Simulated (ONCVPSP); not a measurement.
PBE ONCV dataset for indium (In), scalar-relativistic all-electron reference.

ONCVPSP 4.0.1 input, shortened (lines: element, Z, core and valence counts, functional; n l f; lmax; l rc ep ncon nbas qcut; lloc lpopt rc5 dvloc0; l nproj debl; icmod fcfact rcfact), PBE, scalar-relativistic:

```
  In 49.00    9    2        4      upf
    1    0    2.00
    2    0    2.00
    2    1    6.00
    3    0    2.00
    3    1    6.00
    3    2   10.00
    4    0    2.00
    4    1    6.00
    4    2   10.00
    5    0    2.00
    5    1    1.00
    2
    0    1.80    0.00    4    8    3.30
    1    2.95    0.00    4    7    2.30
    2    2.55    0.26    4    6    3.40
    4    5    1.35   -1.00
    0    2    0.90
    1    3    3.00
    2    2    1.00
    0    0.00    0.00
```

(1) Does the generator finish with these settings?

## Answers

(1) No. ONCVPSP 4.0.1 stopped with "test_data: must have ncon+3 <= nbas <= ncon+5, l= 2": the input breaks a rule of the program on the basis size: nbas must lie between ncon + 3 and ncon + 5.

The ONCVPSP run behind this lasted 0.01 s of wall time on one thread (processor not recorded).
